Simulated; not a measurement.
Species: U. Configuration: [Rn] 5f4 7s2 (not the ground configuration). Calculated with a radial shooting solver on a logarithmic mesh with Libxc functionals: scalar-relativistic Kohn-Sham, SCAN, spin-unpolarised, spherical densities, finite nucleus; meta-GGA in the generalised Kohn-Sham scheme; Fermi nuclear charge, rms radius 5.8571 fm.

Radial electron density D(r) = 4 pi r^2 rho(r):

```
   r/bohr * D(r) (the largest magnitude, 181, reaches the edge; | marks zero)
 0.001036 |      *
 0.001216 |        *
 0.001427 |          *
 0.001688 |            *
 0.001981 |              *
 0.002325 |                 *
 0.002728 |                     *
 0.003201 |                        *
 0.003757 |                            *
 0.004409 |                               *
 0.005173 |                                  *
 0.006071 |                                     *
 0.007124 |                                       *
 0.008361 |                                       *
 0.009811 |                                       *
  0.01161 |                                      *
  0.01362 |                                    *
  0.01598 |                                   *
  0.01876 |                                   *
  0.02201 |                                     *
  0.02583 |                                         *
  0.03031 |                                               *
  0.03557 |                                                    *
  0.04174 |                                                      *
  0.04899 |                                                    *
  0.05749 |                                                *
  0.06746 |                                           *
  0.07917 |                                           *
  0.09365 |                                               *
   0.1099 |                                                   *
    0.129 |                                                   *
   0.1513 |                                            *
   0.1776 |                                   *
   0.2084 |                               *
   0.2446 |                                  *
    0.287 |                                     *
   0.3368 |                                  *
   0.3953 |                         *
   0.4638 |                 *
   0.5443 |            *
   0.6388 |           *
   0.7556 |          *
   0.8867 |       *
    1.041 |     *
    1.221 |   *
    1.433 |  *
    1.682 |  *
    1.973 | *
    2.316 |*
    2.718 |*
    3.189 *
    3.743 *
    4.392 *
    5.195 *
    6.097 *
    7.155 *
    8.396 *
    9.853 *
    11.56 *
    13.57 *
```

D(r) has 4 maxima, at r = 0.00856, 0.0424, 0.118, 0.292 bohr, and minima at 0.0173, 0.0749, 0.208 bohr, inside which lie 1.84, 10.85, 30.07 electrons.

The calculation behind this took 0.36 s of wall time on one thread (processor not recorded).
